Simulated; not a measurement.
Numerical settings for the radium ion Ra12+, [Xe] 4f14 5d8. All-electron calculation, scalar-relativistic Kohn-Sham, PBE, spin-polarised, spherical densities, point nucleus; open shells are filled with parallel spins first (spin-orbit coupling, left out, can overturn this in heavy ions). Program: a radial shooting solver on a logarithmic mesh with Libxc functionals. The defaults (mesh step 0.008 in ln r, mesh end at 40 bohr or more with all orbitals vanishing there, Anderson mixing 0.5 over 9 steps, residual threshold near 1e-9 with the energy settled to 1e-9 hartree or 1e-11 of itself, here a cap of 85 iterations) give E = -24933.993 hartree and 5d at -242.20 eV in 14 iterations. Run on one thread of a shared host, so times are rough (Intel(R) Xeon(R) 6975P-C): 0.22 s of CPU time, 0.22 s wall, 14 iterations on 2476 mesh points. Changes against that run (0 stands for a change within the tolerance of the run):

setting,iterations,converged,E (mhartree),e(5d) (meV),CPU (s)
mesh step in ln r 0.12,4,no,diverged,-,0.01
mesh step in ln r 0.03,14,yes,+0.0143,0,0.07
mesh step in ln r 0.005,14,yes,0,0,0.34
mesh end (bohr) 2,15,yes,+453,+3.59e+03,0.21
mesh end (bohr) 5,14,yes,0,0,0.21
residual threshold 1e-05,12,yes,0,+0.00395,0.2
residual threshold 1e-13,24,yes,0,0,0.28
mixing 0.01,21,yes,0,0,0.3
"linear mixing, mixing 0.05",85,no,-31.1,-888,1.4
"linear mixing, mixing 0.8",31,yes,0,0,0.44
mixing history 3,17,yes,0,0,0.25
iteration cap 5,5,no,+3.48,+112,0.1

Settings that end as converged yet miss the energy by more than 1 mhartree: mesh end (bohr) 2 (+0.453 hartree). A mesh that ends early acts as a hard wall.
